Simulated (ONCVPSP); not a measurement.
## Building the ONCV potential for neptunium (PBE, scalar-relativistic).

neptunium, optimised norm-conserving Vanderbilt (ONCV), made with ONCVPSP 4.0.1 (PBE, scalar-relativistic). Core [Xe] 4f14, reference 5d10 5f4 6s2 6p6 6d1 7s2. Waves: 6s+7s: rc 1.85 bohr, ncon 3, nbas 8, qcut 7.9 1/bohr, 3 projectors, debl 2.8 Ha; 6p: rc 2.35 bohr, ncon 4, nbas 9, qcut 5.7 1/bohr, 1 projector; 5d+6d: rc 1.30 bohr, ncon 4, nbas 9, qcut 13.3 1/bohr, 2 projectors; 5f: rc 0.40 bohr, ncon 4, nbas 8, qcut 26.3 1/bohr, 3 projectors, debl 2.2 Ha. Local part: polynomial inside 0.35 bohr (lpopt 5, dvloc0 2 Ha). Core correction: Teter function, fcfact 3.25, rcfact 1.3.

All-electron outer shells of the reference configuration (PBE, scalar-relativistic, ld1.x):

```json
{"shell": "5p", "level (eV)": "-217.36", "outermost node (bohr)": "0.40", "outermost maximum (bohr)": "0.69"}
{"shell": "5d", "level (eV)": "-104.66", "outermost node (bohr)": "0.42", "outermost maximum (bohr)": "0.78"}
{"shell": "6s", "level (eV)": "-49.96", "outermost node (bohr)": "0.76", "outermost maximum (bohr)": "1.32"}
{"shell": "6p", "level (eV)": "-23.99", "outermost node (bohr)": "0.87", "outermost maximum (bohr)": "1.58"}
{"shell": "7s", "level (eV)": "-4.30", "outermost node (bohr)": "1.71", "outermost maximum (bohr)": "3.42"}
{"shell": "5f", "level (eV)": "-4.27", "outermost node (bohr)": "0.43", "outermost maximum (bohr)": "1.02"}
{"shell": "6d", "level (eV)": "-2.26", "outermost node (bohr)": "1.05", "outermost maximum (bohr)": "2.35"}
{"shell": "7p", "level (eV)": "-1.14", "outermost node (bohr)": "2.17", "outermost maximum (bohr)": "4.92"}
```

(1) Does the generator finish with these settings?

Answers

(1) No. ONCVPSP 4.0.1 stopped with "ERROR pspot: first pseudo wave function has node, program will stop": the optimised pseudo-wave of the first projector has a node, so the radial equation cannot be inverted for a potential. The 5f radius of 0.40 bohr lies inside the outermost node of the all-electron wave at 0.43 bohr. It happened in the s channel.

The ONCVPSP run behind this lasted 0.4 s of wall time on one thread (processor not recorded).
